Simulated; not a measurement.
The numbers below are computed, except where a source is named.
Problem. Species: Np55+. Configuration: [Kr] 4d2. Level of theory: Dirac Kohn-Sham, LB94 model potential, spin-unpolarised, spherical densities, finite nucleus; open shells fill j = l - 1/2 first; Fermi nuclear charge, rms radius 5.7436 fm (a radial shooting solver on a logarithmic mesh with Libxc functionals). Some entries of the table are withheld. Estimate them.

orbital,occ.,eigenvalue (hartree),r(max) (bohr)
1s1/2,2,(1),0.007966
2s1/2,2,-933.0873,0.04771
2p1/2,2,-905.6946,(2)
2p3/2,4,-756.0291,(3)
3s1/2,2,-316.0557,0.1341
3p1/2,2,-303.5985,0.1238
3p3/2,4,-268.0757,0.1414
3d3/2,4,-248.4582,(4)
3d5/2,6,-241.2056,(5)
4s1/2,2,-148.4879,0.2848
4p1/2,2,-142.9508,0.2787
4p3/2,4,-131.1697,0.3069
4d3/2,2,-122.6413,0.2890
4d5/2,0,-120.2209,0.2965

Solution. 
(1) 1s1/2 eigenvalue (hartree): -4488.285
(2) 2p1/2 r(max) (bohr): 0.03388
(3) 2p3/2 r(max) (bohr): 0.04297
(4) 3d3/2 r(max) (bohr): 0.1084
(5) 3d5/2 r(max) (bohr): 0.1131

Timing: the run behind this took 0.2 s (wall time) on one thread (processor not recorded).
